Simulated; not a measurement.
Reaction (ligand exchange at the Al–C bond): `C#CC#[C][AlH2]` + `O=CN[SiH3]` → `O=C[N]([AlH2])[SiH3]` + `C#CC#C`

Isolated molecules relaxed with PBE0-D4/def2-TZVP; ΔE leaves out vibrations. CBS: MP2 limit from def2 TZ/QZ plus the TZ coupled-cluster correction, frozen cores. This one scheme is used for every species. DFT in def2-TZVPP. B3LYP here is the variant with VWN-RPA as its local correlation; programs differ in this. One conformer a species, not always the lowest.

(1) Is it downhill or uphill in electronic energy at CCSD(T)/CBS, and by how much? (Best estimate.)

(2) What do these levels give: B3LYP, HF/def2-TZVPP, SCS-MP2/def2-TZVPP, CCSD/def2-TZVPP, CCSD(T)/def2-TZVPP, SCS-MP2/def2-QZVPP? (An estimate is asked.)

Largest T1 diagnostic among the species: 0.015.

Results:

(1) Computed: Downhill: ΔE = -24.1 kJ/mol.

(2) The calculation gave: B3LYP -12.8, HF/def2-TZVPP -11.7, SCS-MP2/def2-TZVPP -22.2, CCSD/def2-TZVPP -23.2, CCSD(T)/def2-TZVPP -24.1, SCS-MP2/def2-QZVPP -22.5 kJ/mol.

The D4 term adds −6.8 kJ/mol with B3LYP and −3.6 kJ/mol with PBE0; it sums over pairs of atoms, weighted by their polarisabilities, and B3LYP, whose exchange is more repulsive, gets the larger term. In def2-TZVPP, CCSD(T) changes the Hartree–Fock value by −12.4 kJ/mol (the triples alone add −0.8 kJ/mol) and MP2 changes it by −11.9 kJ/mol.

Wall times of runs on species here (6 to 11 atoms): PBE0-D4/def2-TZVPP single point (4 runs), 0.85 to 4.7 s each on 2 to 4 threads; PBE0-D4/def2-TZVP relaxation (4 runs), 6.5 to 33 s each on 2 to 4 threads; CCSD(T)/def2-TZVPP single point (4 runs), 9 s to 2.5 min each on 2 to 4 threads; CCSD(T)/def2-QZVPP single point, 1.9 min on 4 threads. They ran on various Arm Neoverse processors. The hosts were shared, and the program was a development build.
